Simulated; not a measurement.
Q: These are the eigenvalues of the occupied orbitals of an atom or ion with whole-number occupations (hartree). Calculated with a radial shooting solver on a logarithmic mesh with Libxc functionals: scalar-relativistic Kohn-Sham, LDA (Slater exchange, Perdew-Zunger correlation), spin-polarised, spherical densities, point nucleus.

1s: -3828.465
2s: -704.0063
2p: -593.2088
3s: -174.9656
3p: -143.8587
3d: -115.0414
4s: -43.24223
4p: -33.06699
4d: -22.21975
4f: -10.48711
5s: -9.37453
5p: -6.32568
5d: -3.00443
6s: -1.74788
6p: -1.06084

Which element is it, and in what charge state? The configuration may be excited. Open shells, if any, are filled with parallel spins first.

A: Z = 88, radium, charge +2: Ra2+ in [Rn]. The list shows which subshells hold electrons but not how many an open one holds; the 1s level, -3828.5 hartree, gives Z - s = 87.5 by -(Z - s)^2/2, which with screening and relativity narrows Z to a few neighbours, and the depths of the outer levels then fix element, charge and occupations together.

The calculation behind this took 0.48 s (wall time) on one thread of Intel Xeon Platinum 8259CL. The host was shared with other jobs.
